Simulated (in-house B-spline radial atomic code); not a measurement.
Successive ionisation energies of seaborgium; each step leads to the configuration of the next row (after the last: [Ar] 3d2). Dirac energy differences include first-order Breit, QED and recoil terms. NIST's values go from ground level to ground level; the uncertainty of those that are theory runs from under 0.1 % in few-electron ions to several per cent in heavy many-electron ones. Computed with a radial B-spline atomic code at the basis-set limit: Dirac-Hartree-Fock, average of the configuration, finite nuclei.

```tsv
ion	configuration	ionisation energy (eV)	tabulated value (eV)	tabulated kind	computed minus tabulated (eV)	highest orbital	largest mean radius (bohr)
Sg67+	[Kr] 4d3	4772.0	4840	tabulated theory	-68	4d5/2	0.25978
Sg68+	[Kr] 4d2	4864.8	4940	tabulated theory	-75	4d5/2	0.25885
Sg69+	[Kr] 4d1	?	?	tabulated theory	?	?	?
Sg70+	[Ar] 3d10 4s2 4p6	?	?	tabulated theory	?	?	?
Sg71+	[Ar] 3d10 4s2 4p5	5724.7	5490	tabulated theory	235	4p3/2	0.25594
Sg72+	[Ar] 3d10 4s2 4p4	5818.6	5590	tabulated theory	229	4p3/2	0.255
Sg73+	[Ar] 3d10 4s2 4p3	5913.1	5680	tabulated theory	233	4p3/2	0.25408
Sg74+	[Ar] 3d10 4s2 4p2	6008.1	6460	tabulated theory	-452	4p3/2	0.25316
Sg75+	[Ar] 3d10 4s2 4p1	6103.5	6570	tabulated theory	-466	4p3/2	0.25224
Sg76+	[Ar] 3d10 4s2	6843.8	6840	tabulated theory	4	4s1/2	0.2292
Sg77+	[Ar] 3d10 4s1	6949.6	6950	tabulated theory	0	4s1/2	0.22841
Sg78+	[Ar] 3d10	10823.3	10680	tabulated theory	143	3d5/2	0.12704
Sg79+	[Ar] 3d9	?	?	tabulated theory	?	?	?
Sg80+	[Ar] 3d8	11239.8	11080	tabulated theory	160	3d5/2	0.12603
Sg81+	[Ar] 3d7	11450.5	11300	tabulated theory	151	3d5/2	0.12553
Sg82+	[Ar] 3d6	11662.9	11510	tabulated theory	153	3d5/2	0.12503
Sg83+	[Ar] 3d5	11876.8	11710	tabulated theory	167	3d5/2	0.12454
Sg84+	[Ar] 3d4	12092.5	12320	tabulated theory	-228	3d5/2	0.12404
Sg85+	[Ar] 3d3	12309.8	12540	tabulated theory	-230	3d5/2	0.12356
```

(1) Fill in the row of Sg69+.

(2) Fill in the row of Sg70+.

(3) Fill in the row of Sg79+.

(4) Where is the largest jump?

Where a p, d or f electron is removed, the computed value is a mean over both j, so it misses the tabulated one by a part of the spin-orbit splitting; averaging over terms and missing correlation add to the gap, relatively most at low charge.

Answers

(1) ionisation energy (eV): 4958.2; tabulated value (eV): 5030; computed minus tabulated (eV): -72; highest orbital: 4d5/2; largest mean radius (bohr): 0.25793.

(2) ionisation energy (eV): 5631.2; tabulated value (eV): 5410; computed minus tabulated (eV): 221; highest orbital: 4p3/2; largest mean radius (bohr): 0.25702.

(3) ionisation energy (eV): 11030.7; tabulated value (eV): 10870; computed minus tabulated (eV): 161; highest orbital: 3d5/2; largest mean radius (bohr): 0.12653.

(4) From Sg77+ to Sg78+, by a factor of 1.56 (6949.6 to 10823 eV); the highest orbital goes from 4s1/2 to 3d5/2.

Run times: 20 timed runs behind this needed 0.36 to 1.3 s of wall time each (median 0.52 s), on one thread (processor not recorded).
